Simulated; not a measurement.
HfCp*Cl3 (C10H15Cl3Hf). Charge 0, multiplicity 1. Geometry PBE-D4/def2-SVP; atoms count from 1.

```csv
atom,x (Å),y (Å),z (Å)
Hf1,-1.466,0.796,-0.826
C2,0.724,2.035,1.711
C3,0.419,0.866,0.822
C4,-0.403,-0.263,1.166
C5,-1.185,-0.427,2.436
C6,-0.307,-1.225,0.101
C7,-0.902,-2.602,0.102
C8,0.558,-0.682,-0.911
C9,0.998,-1.383,-2.162
C10,1.004,0.611,-0.466
C11,1.968,1.506,-1.188
H12,1.608,1.809,2.346
H13,-0.121,2.275,2.384
H14,0.953,2.949,1.132
H15,-2.071,-1.076,2.291
H16,-1.542,0.546,2.827
H17,-0.559,-0.890,3.230
H18,-1.099,-2.970,-0.923
H19,-0.203,-3.321,0.584
H20,-1.859,-2.639,0.656
H21,0.236,-2.100,-2.525
H22,1.930,-1.960,-1.974
H23,1.202,-0.670,-2.983
H24,1.873,1.412,-2.287
H25,3.016,1.251,-0.918
H26,1.814,2.572,-0.929
Cl27,-3.435,-0.536,-0.704
Cl28,-1.082,1.234,-3.135
Cl29,-2.071,2.884,0.142
```

In the def2 sets Hf takes a core potential; there is no spin–orbit coupling.

Estimate the Mulliken populations from the PBE0/def2-SVP orbitals of the program.


```csv
atom,charge (e),d electrons
Hf1,0.95,2.17
C2,0.07,–
C3,-0.26,–
C4,-0.28,–
C5,0.06,–
C6,-0.26,–
C7,0.06,–
C8,-0.26,–
C9,0.06,–
C10,-0.27,–
C11,0.06,–
H12,0.06,–
H13,0.05,–
H14,0.05,–
H15,0.06,–
H16,0.06,–
H17,0.06,–
H18,0.05,–
H19,0.06,–
H20,0.06,–
H21,0.06,–
H22,0.06,–
H23,0.06,–
H24,0.06,–
H25,0.06,–
H26,0.06,–
Cl27,-0.27,–
Cl28,-0.28,–
Cl29,-0.27,–
```
Mulliken values and Mayer orders depend strongly on the basis.

And the Mayer bond orders between bonded heavy atoms (over 0.3)?

Hf1–Cl27 1.16 (2.38 Å); Hf1–Cl28 1.14 (2.38 Å); Hf1–Cl29 1.17 (2.38 Å); C2–C3 1.12 (1.50 Å); C3–C4 1.22 (1.44 Å); C3–C10 1.22 (1.44 Å); C4–C5 1.11 (1.50 Å); C4–C6 1.22 (1.44 Å); C6–C7 1.12 (1.50 Å); C6–C8 1.22 (1.44 Å); C8–C9 1.12 (1.50 Å); C8–C10 1.22 (1.44 Å); C10–C11 1.11 (1.50 Å).
